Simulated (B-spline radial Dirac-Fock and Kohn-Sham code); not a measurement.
## Hs⁸¹⁺: scattering cross sections and density moments

System: the Hs⁸¹⁺ ion, configuration [Ar] 3d9 (predicted ground configuration).

Input of the calculation (task.json; shells as n, l, electrons):

```json
{"items": [{
  "Z": 108,
  "q": 81,
  "cfg": [[1, 0, 2], [2, 0, 2], [2, 1, 6], [3, 0, 2], [3, 1, 6], [3, 2, 9]],
  "A": 269,
  "rrms": 5.9666,
  "do": ["scatter"],
  "s": [0.0, 0.05, 0.1, 0.15, 0.2, 0.25, 0.3, 0.35, 0.4, 0.45, 0.5, 0.6, 0.7, 0.8, 0.9, 1.0, 1.1, 1.2, 1.4, 1.6, 1.8, 2.0, 2.5, 3.0, 3.5, 4.0, 5.0, 6.0],
  "pz": [0, 0.1, 0.14, 0.2, 0.28, 0.4, 0.57, 0.81, 1.1, 1.6, 2.3, 3.2, 4.6, 6.5, 9.2, 13.0, 18.0, 26.0, 37.0, 53.0, 74.0],
  "hv_scatter": [2000, 5000, 8047.8, 20000, 30000, 50000, 500000, 1000000]
}]}
```

Launch: `python xray_run.py task.json out`

Method: configuration-average Dirac-Fock orbitals. Computed with a B-spline atomic structure program.

* Sum of ⟨r⟩: 2.262 bohr
* Sum of ⟨r²⟩: 0.2668 bohr²
* Sum of ⟨1/r⟩: 840.92 per bohr
* Langevin diamagnetic susceptibility: -0.211 × 10⁻⁶ cm³/mol
* Lamb shielding (α²/3)Σ⟨1/r⟩: 14930 ppm

Coherent scattering is the Thomson cross section weighted by f₀², without anomalous dispersion; incoherent scattering is Klein-Nishina weighted by S. The Lamb formula is the non-relativistic shielding expression. Electron correlation is left out. A dash stands where the photon energy is too low for the impulse approximation behind that column.

```
hν (keV)  coherent (b)  incoherent (b)  incoherent per electron (b)
       2         484.0               –                            –
       5         479.3               –                            –
  8.0478         470.5               –                            –
      20         405.8               –                            –
      30         334.4               –                            –
      50         211.6               –                            –
     500         6.203           6.941                        0.257
    1000         1.743           5.416                        0.201
```
